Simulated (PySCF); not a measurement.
Al2(mu-Br)2(Cl)4 (Al2Br2Cl4), SMILES [Cl][Al]([Cl])[Br].[Cl][Al]([Br])[Cl] (of the two monomers; the molecule is their bridged dimer), neutral, multiplicity 1. Atoms are numbered in the order given.

```xyz
8

Al     1.6613     0.0000    -0.0008
Al    -1.6613     0.0000    -0.0008
Br     0.0000     1.7729     0.0043
Cl     2.6815     0.0000     1.8197
Cl     2.6698     0.0000    -1.8279
Br     0.0000    -1.7729     0.0043
Cl    -2.6815     0.0000     1.8197
Cl    -2.6698     0.0000    -1.8279
```
Charge 0, spin multiplicity 1.

The structure is a stationary point at PBE0-D3(BJ)/def2-SVP. The isomer is the one that the SMILES or the coordinates give; other isomers of the formula were not compared.

Level of theory: PBE0/pcSseg-1 (PySCF).

GIAO shieldings, no solvent; atoms alike by connectivity are averaged. δ = σ(ref) − σ: ³⁵Cl against HCl (σ = 945.9 ppm), references at their B3LYP-D3(BJ)/def2-TZVP geometries, non-relativistic (without spin–orbit terms, shifts of atoms bonded to Cl or Br come out too high).

| nucleus | atoms | count | δ (ppm) |
|---|---|---|---|
| ³⁵Cl | Cl4, Cl5, Cl7, Cl8 | 4 | 55.3 |
